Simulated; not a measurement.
`F[BH][AlH2]` + `FCS` → `FBSCF` + `[AlH3]`  (cleavage of the B–Al bond)

Program: an electronic-structure code. Geometries: PBE0-D4/def2-TZVP. ΔE: electronic, gas phase. CBS: MP2 limit from def2 TZ/QZ plus the TZ coupled-cluster correction, frozen cores. This one scheme is used for every species. DFT in def2-TZVPP. Each species was taken in one conformer, which may not be the lowest.

`F[BH][AlH2]`:

Cartesian coordinates in Å:
```
F 1.572 -0.749 1.222
B 0.560 -0.900 0.374
Al -0.533 0.813 -0.360
H 0.332 -2.050 0.074
H -0.099 1.546 -1.705
H -1.831 1.341 0.396
```

`FCS`:

Cartesian coordinates in Å:
```
F -1.428 0.018 0.544
C -0.061 0.124 0.454
S 0.507 0.469 -1.207
H 0.376 -0.803 0.827
H 0.263 0.966 1.069
H 0.342 -0.773 -1.688
```

`FBSCF`:

```xyz
8

F    -0.498   -1.812   -0.107
B     0.575   -1.370    0.526
S     1.015    0.367    0.532
C    -0.341    1.103   -0.411
F    -1.389    1.440    0.403
H     1.286   -2.139    1.099
H     0.046    2.011   -0.876
H    -0.694    0.399   -1.165
```

`[AlH3]`:

Cartesian coordinates in Å:
```
Al 0.000 0.000 0.000
H 1.380 -0.726 -0.287
H -1.316 -0.474 -0.748
H -0.065 1.199 1.035
```

```json
{"level": "PBE0-D4", "ΔE (kcal/mol)": "-28.7"}
{"level": "CCSD(T)/def2-TZVPP", "ΔE (kcal/mol)": "-29.0"}
{"level": "HF/def2-QZVPP", "ΔE (kcal/mol)": "-28.0"}
{"level": "MP2/CBS(def2)", "ΔE (kcal/mol)": "-31.1"}
```

(1) What does CCSD(T)/CBS give? (Best estimate.)

Largest T1 diagnostic among the species: 0.014.

Answers

(1) The calculation gave: -28.8 kcal/mol. The listed levels differ from it by 0.1, -0.2, 0.8, -2.3 kcal/mol.

In def2-TZVPP, CCSD(T) changes the Hartree–Fock value by −0.8 kcal/mol (the triples alone add −0.7 kcal/mol) and MP2 changes it by −3.1 kcal/mol. At CCSD(T), def2-SVP lies −2.5 kcal/mol from the extrapolated value and def2-TZVPP −0.2 kcal/mol.

CCSD(T)/CBS has its own doubt, a few kJ/mol and more with outer-core shells, so smaller differences from it don't rank the levels.

Wall times of runs on species here (4 to 8 atoms): CCSD(T)/def2-SVP single point (4 runs), 0.15 to 4.9 s each; PBE0-D4/def2-TZVPP single point (4 runs), 0.35 to 3.8 s each; CCSD(T)/def2-QZVPP single point, 4.9 s; PBE0-D4/def2-TZVP relaxation (4 runs), 1.1 to 39 s each; CCSD(T)/def2-TZVPP single point (4 runs), 0.85 s to 2.3 min each; PBE0-D4/def2-TZVP vibrational analysis (4 runs), 6 s to 2.3 min each. They ran on 2 threads of Arm Neoverse V1 (where recorded). Some hosts were shared, and the program was a development build.
